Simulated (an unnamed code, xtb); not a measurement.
PBE against B3LYP (VWN5) for [C3H11OSi]+ (SMILES C[Si](C)(C)[OH2+]), multiplicity 1. Each level is taken at its own relaxed geometries (xtb for GFN2-xTB; the unnamed code for the rest; where no basis is named, def2-TZVP; DFT functionals carry a dispersion term only where D3 is named).

The structure compared is the lowest at B3LYP (VWN5) among those that both levels reach and that pass the checks made (modes over 15 cm⁻¹, clear bonding, no singlet with degenerate open orbitals and, where defined, T1 under 0.022 for singlets or 0.03 for open shells and <S²> within 0.1 of the pure value). Its geometry at B3LYP (VWN5):

```xyz
16

C     -0.0379     1.5754    -0.9900
Si     0.0761    -0.0212    -0.0667
C     -0.5411    -1.5194    -0.9538
C      1.5580    -0.2306     1.0158
O     -1.2700     0.1323     1.2662
H      0.7115     1.5756    -1.7882
H      0.1695     2.4391    -0.3547
H     -1.0120     1.7136    -1.4639
H      0.1528    -1.7545    -1.7670
H     -1.5199    -1.3624    -1.4135
H     -0.5897    -2.3945    -0.3032
H      1.7434     0.6412     1.6480
H      1.4875    -1.1188     1.6463
H      2.4411    -0.3499     0.3801
H     -1.1558     0.6647     2.0693
H     -2.2135     0.0089     1.0758
```
Charge +1, spin multiplicity 1.

| quantity | GFN2-xTB | PBE | B3LYP (VWN5) | PBE − B3LYP (VWN5) |
|---|---|---|---|---|
| mean C–H bond (Å) | 1.088 | 1.101 | 1.093 | +0.008 |
| mean C–Si bond (Å) | 1.889 | 1.851 | 1.847 | +0.004 |
| mean O–H bond (Å) | 0.964 | 0.979 | 0.970 | +0.008 |
| mean O–Si bond (Å) | 2.092 | 1.916 | 1.901 | +0.015 |
| highest mode (cm⁻¹) | 3530 | 3696 | 3787 | -91 |
| harmonic zero-point energy (kcal/mol) | 82.85 | 83.04 | 84.99 | -1.95 |

The ab initio and DFT runs are restricted. Only some starts were tried; other isomers or loose complexes may lie lower. Modes are matched by rank, not by symmetry. 

B3LYP (VWN5) is itself an approximate functional, so these are differences between two approximations. Differences are taken before rounding.
Bonds are judged by distance (1.2 times the sum of covalent radii, 1.32 for bridging hydrogen, 1.5 where pieces are held stiffly; atoms across a flat four-ring of two O, N, S or halogen bridges, and doubly bridged s-block atoms, are not joined).
